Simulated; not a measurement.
Program: an electronic-structure code. Geometries: PBE0-D4/def2-TZVP. ΔE: electronic, gas phase. CCSD(T)/CBS is the MP2 limit (def2-TZVPP, def2-QZVPP) plus CCSD(T) − MP2 in def2-TZVPP, frozen cores. DFT in def2-TZVPP. For Br outer-core shells are correlated without core-valence functions, which leaves a few kJ/mol of doubt a bond. Scalar relativity is left out up to krypton. One conformer a species, not always the lowest.

Consider the redistribution: `C=N[SiH](N)Cl` + `B[SiH2]Br` → `N[SiH](Cl)Br` + `B[SiH2]N=C`.

Question: Is it downhill or uphill in electronic energy at CCSD(T)/CBS, and by how much? (An estimate is asked.)

Answer: The calculation gave: Uphill: ΔE = +15.5 kJ/mol.

Question: What do these levels give: LDA (SPW92), BHLYP-D4, revPBE, BLYP, LC-ωPBE, HF/def2-SVP? (Best estimate.)

Answer: the program gave: LDA (SPW92) 12.4, BHLYP-D4 16.8, revPBE 10.9, BLYP 12.0, LC-ωPBE 15.7, HF/def2-SVP 21.2 kJ/mol.

Question: What do rigid-rotor, harmonic-oscillator terms from PBE0-D4/def2-TZVP frequencies (298.15 K, 1 bar) make of the CCSD(T)/CBS value? (An estimate is asked.)

Answer: The calculation gave: ΔZPE = -0.3 kJ/mol, ΔH = +14.8 kJ/mol, ΔS = -6 J/(mol·K), ΔG = +16.4 kJ/mol.

Largest T1 diagnostic among the species: 0.013.

Leaving LDA and LC-ωPBE aside and taking each functional with its dispersion term where it has one, the values, not all of them listed here, spread over 5.3 kJ/mol, from revPBE-D4 to BHLYP-D4. In def2-TZVPP, CCSD(T) changes the Hartree–Fock value by −4.1 kJ/mol (the triples alone add −0.7 kJ/mol) and MP2 changes it by −4.8 kJ/mol. From BLYP to BHLYP (50 % exact exchange), in def2-TZVPP and without D4, ΔE moves by +5.1 kJ/mol.

Wall-clock times of runs on species here (7 to 10 atoms): revPBE-D4/def2-TZVPP single point (4 runs), 1.8 to 2.1 s each; BHLYP-D4/def2-TZVPP single point (4 runs), 2.7 to 3.1 s each; MP2/def2-QZVPP single point (4 runs), 15 to 20 s each; PBE0-D4/def2-TZVP vibrational analysis (4 runs), 86 s to 2.2 min each. They ran on 2 to 4 threads of various AMD EPYC and Arm Neoverse processors. The hosts were shared, so the times are rough. The program was a development build.
